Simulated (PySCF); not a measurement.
Field gradients from PBE0/pcSseg-1 densities (PySCF, non-relativistic) at GFN2-xTB geometries, isolated species, one conformer each; χzz is the principal value of largest magnitude, with Q(14N) = 0.02044 b, Q(17O) = −0.0256 b, Q(35Cl) = −0.0817 b. GFN2-xTB bond lengths can be off by several hundredths of an ångström, more for odd bonds, and the gradients follow them. A larger basis could move these couplings by a tenth or more.

Question: Rank these 14N sites by the size of the quadrupole coupling, smallest first.
A. N5 (pyridine-type nitrogen) in `[CH3:1][CH2:2][n:3]1[n:4][n:5][cH:6][c:7]1[O:8][CH3:9]`
B. N8 (cyano nitrogen) in `[CH2:1]=[C:2]([CH3:3])[Si:4]([NH2:5])([NH2:6])[C:7]#[N:8]`
C. The nitrile nitrogen of `N#C[C@H]1CC[SiH2]/C1=C/F`
D. N8 (pyridine-type nitrogen) in `[CH3:1][SiH:2]([CH3:3])[n:4]1[cH:5][cH:6][n:7][n:8]1`
E. The nitrogen bridging silicon atoms of `[SiH3]N[SiH2]Oc1ccccc1`

Answer: E (3.756 MHz), C (4.617 MHz), D (4.987 MHz), A (5.246 MHz), B (5.554 MHz).

These 17O couplings (χzz in MHz, η) are listed in rising order: (-11.49, 0.64); (-6.655, 0.11); (-5.431, 0.20); (-4.680, 0.12); (8.651, 0.25); (9.787, 0.37). Assign them to: the siloxane oxygen of `CCC[C@@H]1C[SiH2]O[Si@@H]1Cl`; O1 (ester carbonyl oxygen) in `[O:1]=[C:2]1[O:3][CH2:4][C@@H:5]1[CH2:6][Cl:7]`; the oxygen bonded to P of `C[P@@](=O)([O-])c1cccnc1`; O3 (ether oxygen) in `[CH2:1]=[C:2]([O:3][CH3:4])[C:5](=[O:6])[Cl:7]`; the carbonyl oxygen of `O=C(Cl)c1cccc(F)c1F`; the siloxane oxygen of `C[C@@H]1CC[Si@@](Cl)(O[SiH3])C1`.

-11.49 MHz, η 0.64: O3 (ether oxygen) in `[CH2:1]=[C:2]([O:3][CH3:4])[C:5](=[O:6])[Cl:7]`; -6.655 MHz, η 0.11: the siloxane oxygen of `C[C@@H]1CC[Si@@](Cl)(O[SiH3])C1`; -5.431 MHz, η 0.20: the siloxane oxygen of `CCC[C@@H]1C[SiH2]O[Si@@H]1Cl`; -4.680 MHz, η 0.12: the oxygen bonded to P of `C[P@@](=O)([O-])c1cccnc1`; 8.651 MHz, η 0.25: O1 (ester carbonyl oxygen) in `[O:1]=[C:2]1[O:3][CH2:4][C@@H:5]1[CH2:6][Cl:7]`; 9.787 MHz, η 0.37: the carbonyl oxygen of `O=C(Cl)c1cccc(F)c1F`.

These 35Cl couplings (χzz in MHz, η) are listed in rising order: (-76.88, 0.02); (-66.72, 0.36); (-36.80, 0.04). Assign them to: the chlorine bonded to C of `O=C(Cl)c1cccc(F)c1F`; the alkyl chlorine of `O=C1OC[C@@H]1CCl`; the silicon-bound chlorine of `C[C@@H]1CC[Si@@](Cl)(O[SiH3])C1`.

-76.88 MHz, η 0.02: the alkyl chlorine of `O=C1OC[C@@H]1CCl`; -66.72 MHz, η 0.36: the chlorine bonded to C of `O=C(Cl)c1cccc(F)c1F`; -36.80 MHz, η 0.04: the silicon-bound chlorine of `C[C@@H]1CC[Si@@](Cl)(O[SiH3])C1`.

All sites together:

```tsv
nucleus	site	Vzz (au)	η	χzz (MHz)
14N	N8 (pyridine-type nitrogen) in [CH3:1][SiH:2]([CH3:3])[n:4]1[cH:5][cH:6][n:7][n:8]1	-1.038	0.61	-4.987
14N	N8 (cyano nitrogen) in [CH2:1]=[C:2]([CH3:3])[Si:4]([NH2:5])([NH2:6])[C:7]#[N:8]	-1.156	0.03	-5.554
14N	N5 (pyridine-type nitrogen) in [CH3:1][CH2:2][n:3]1[n:4][n:5][cH:6][c:7]1[O:8][CH3:9]	-1.092	0.03	-5.246
14N	the nitrogen bridging silicon atoms of [SiH3]N[SiH2]Oc1ccccc1	-0.782	0.47	-3.756
14N	the nitrile nitrogen of N#C[C@H]1CC[SiH2]/C1=C/F	-0.961	0.05	-4.617
17O	the siloxane oxygen of CCC[C@@H]1C[SiH2]O[Si@@H]1Cl	0.903	0.20	-5.431
17O	O1 (ester carbonyl oxygen) in [O:1]=[C:2]1[O:3][CH2:4][C@@H:5]1[CH2:6][Cl:7]	-1.438	0.25	8.651
17O	the oxygen bonded to P of C[P@@](=O)([O-])c1cccnc1	0.778	0.12	-4.680
17O	O3 (ether oxygen) in [CH2:1]=[C:2]([O:3][CH3:4])[C:5](=[O:6])[Cl:7]	1.910	0.64	-11.49
17O	the carbonyl oxygen of O=C(Cl)c1cccc(F)c1F	-1.627	0.37	9.787
17O	the siloxane oxygen of C[C@@H]1CC[Si@@](Cl)(O[SiH3])C1	1.106	0.11	-6.655
35Cl	the chlorine bonded to C of O=C(Cl)c1cccc(F)c1F	3.476	0.36	-66.72
35Cl	the alkyl chlorine of O=C1OC[C@@H]1CCl	4.005	0.02	-76.88
35Cl	the silicon-bound chlorine of C[C@@H]1CC[Si@@](Cl)(O[SiH3])C1	1.917	0.04	-36.80
```

Time and hardware: 11 timed runs behind this (PBE0/pcSseg-1 NMR shielding; inputs of 12 to 22 atoms) took 15 s to 1.9 min of wall time each (median 53 s), on one thread of various Arm Neoverse and Intel Xeon processors (where recorded). Some hosts were shared with other jobs.
